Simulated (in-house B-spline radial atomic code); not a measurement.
**Solving the quasi-particle equation for 6p up of Ra⁵⁺**

Configuration [Xe] 4f14 5d10 6s2 6p3, highest spin, start PBE; correlation leaves out the 7 deepest shells. Computed with a B-spline radial code for spherical atoms: all electrons, scalar-relativistic (spin-free one-electron X2C), finite nucleus, each spin shell either full or empty, empty states to l = 9 with an (l + 1/2)⁻⁴ tail; G0W0 by contour deformation at full frequency.

Spin-orbit coupling, left out, splits p levels strongly here.

Spin-orbit coupling splits this shell strongly; the level is its average.

At the mean-field level ε = -62.647 eV the matrix elements are Σx = -25.44 eV, v_xc = -19.904 eV and Σc(ε) = -1.077 eV, and the slope of the correlation self-energy is dΣc/dω = -0.0469. The quasi-particle energy solves E = ε + Σx − v_xc + Σc(E).

Problem. What does the linearised equation give?

Solution. Z = 1/(1 − dΣc/dω) = 1/1.0469 = 0.9552. The first-order shift is Σx − v_xc + Σc(ε) = -25.44 − (-19.904) + (-1.077) = -6.613 eV, so E ≈ ε + Z × shift = -62.647 + 0.9552 × (-6.613) = -68.964 eV.

Problem. How does that compare with the full solution and with static screening?

Solution. Solving the equation at full frequency dependence gives E = -68.942 eV, where Σc = -0.760 eV and the weight is 0.947; the linearised value is off by 22 meV. Leaving Z out would give -69.260 eV. Static COHSEX puts -2.910 eV in place of Σc and gives -71.093 eV, 2.15 eV deeper.

Timing: the calculation behind this took 4.6 s of wall time on one thread of Arm Neoverse V1. The host was shared, so the time is rough.
